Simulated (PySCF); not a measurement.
## Two-dimensional NMR puzzle

Compound of formula C4H11NOSi3. Correlations simulated from computed shifts and the bond graph:

HSQC (one-bond C–H):
| δH | δC |
| --- | --- |
| 7.12 | 138.3 |
| 6.50 | 126.2 |

COSY cross peaks (H two or three bonds apart, from the bond graph; peaks can be absent where the dihedral angle is near 90°):
| δH | δH |
| --- | --- |
| 7.12 | 6.50 |

HMBC (two and three bonds, from the bond graph):
| δH | δC |
| --- | --- |
| 7.12 | 169.2, 126.2, 84.9 |
| 6.50 | 169.2, 138.3, 84.9 |
| 4.93 | 169.2 |
| 4.64 | 169.2, 126.2, 84.9 |

Carbons without hydrogens: δ 169.2, 84.9.

- shieldings: GIAO PBE0/pcSseg-1
- geometry: GFN2-xTB
- code: PySCF
- a single conformation, gas phase, rapidly exchanging positions averaged, no relativistic terms

Chemical shifts δ = σref − σ; 1H and 13C vs TMS, all at this level.

Exchangeable hydrogens are left out of these lists.

Question: Assemble the structure.

Answer: SMILES N(c1c([SiH3])cco1)([SiH3])[SiH3].

Atoms are numbered as in `[SiH3:1][c:2]1[cH:3][cH:4][o:5][c:6]1[N:7]([SiH3:8])[SiH3:9]`; H(Xn) means a hydrogen on atom n.

δC 169.2 is C6, an aromatic carbon bearing nitrogen. δC 138.3 is C4, an aromatic CH next to the ring oxygen (δH 7.12). δC 126.2 is C3, an aromatic CH (δH 6.50). δC 84.9 is C2, a substituted aromatic carbon. HMBC from δH 7.12 reaches the proton-free carbons C6, C2. HMBC from δH 6.50 reaches the proton-free carbons C6, C2. HMBC from δH 4.93 reaches the proton-free carbon C6. HMBC from δH 4.64 reaches the proton-free carbons C6, C2. COSY links 7.12–6.50.

This is the structure that produced the data.

Shifts are as computed. Against solution values, carbons near 30 ppm lie about +3 ppm off and those near 130 ppm about +5 ppm. Of 1309 compounds with measured shifts, 239 miss one by over three times the rms of a fit or turn the order of signals round; such compounds aren't used in these exercises.

Time and hardware: the PBE0/pcSseg-1 NMR shielding run behind this (20 atoms in its input) took 2 min of wall time on one thread of Arm Neoverse N1, with a peak memory of 1 GiB. The host was shared with other jobs, which can slow a run.
